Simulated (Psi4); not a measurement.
Intermolecular potential of CHF3 ··· H6Si2 (SMILES FC(F)F and [SiH3][SiH3]). Monomers: optimised at B3LYP-D3(BJ) (def2-TZVP), held rigid. Orientation: a higher rigid-body minimum at GFN2-xTB. Only R, the distance of the centres of mass, is varied, so the lowest point isn't the relaxed dimer.

Geometry at R = 4.16 Å (first 5 atoms: monomer A):
```
13

F      1.2036    -0.4800    -0.2497
C     -0.0028     0.0580    -0.0234
F     -0.9304    -0.7212    -0.5966
F     -0.2194     0.0746     1.2991
H     -0.0510     1.0686    -0.4295
Si     0.0993     1.2992    -3.6444
Si    -2.0690     2.0648    -3.1883
H      0.1842    -0.1656    -3.4268
H      1.0790     1.9681    -2.7540
H      0.4624     1.5909    -5.0526
H     -2.1523     3.5304    -3.4004
H     -3.0481     1.4000    -4.0825
H     -2.4341     1.7680    -1.7817
```

Levels of theory: PBE/def2-TZVP, counterpoise-corrected (Psi4); PBE-D3(BJ)/def2-TZVP, counterpoise-corrected (Psi4); SAPT0/jun-cc-pVDZ, frozen core (Psi4).

Interaction energies in kJ/mol; the last columns give the difference from SAPT0:

| R / Å | PBE/def2-TZVP | PBE-D3(BJ)/def2-TZVP | SAPT0/jun-cc-pVDZ | PBE/def2-TZVP − SAPT0/jun-cc-pVDZ | PBE-D3(BJ)/def2-TZVP − SAPT0/jun-cc-pVDZ |
|---|---|---|---|---|---|
| 3.53 | 18.25 | 9.23 | 19.98 | -1.73 | -10.75 |
| 3.74 | 8.68 | 0.77 | 9.51 | -0.83 | -8.74 |
| 3.95 | 3.63 | -3.18 | 4.00 | -0.38 | -7.18 |
| 4.16 | 1.05 | -4.68 | 1.26 | -0.21 | -5.95 |
| 4.34 | -0.06 | -4.94 | 0.13 | -0.19 | -5.07 |
| 4.54 | -0.63 | -4.66 | -0.43 | -0.20 | -4.23 |
| 4.86 | -0.81 | -3.72 | -0.63 | -0.18 | -3.09 |
| 5.17 | -0.63 | -2.72 | -0.53 | -0.11 | -2.20 |
| 5.69 | -0.27 | -1.46 | -0.30 | 0.03 | -1.16 |
| 6.37 | -0.03 | -0.62 | -0.12 | 0.09 | -0.50 |
| 7.35 | 0.03 | -0.20 | -0.03 | 0.06 | -0.18 |
| 8.65 | 0.02 | -0.06 | 0.00 | 0.02 | -0.06 |

PBE/def2-TZVP is furthest from SAPT0/jun-cc-pVDZ at 3.53 (-1.73 kJ/mol, below); its mean absolute difference over the points is 0.34 kJ/mol.

PBE-D3(BJ)/def2-TZVP is furthest from SAPT0/jun-cc-pVDZ at 3.53 (-10.75 kJ/mol, below); its mean absolute difference over the points is 4.09 kJ/mol.
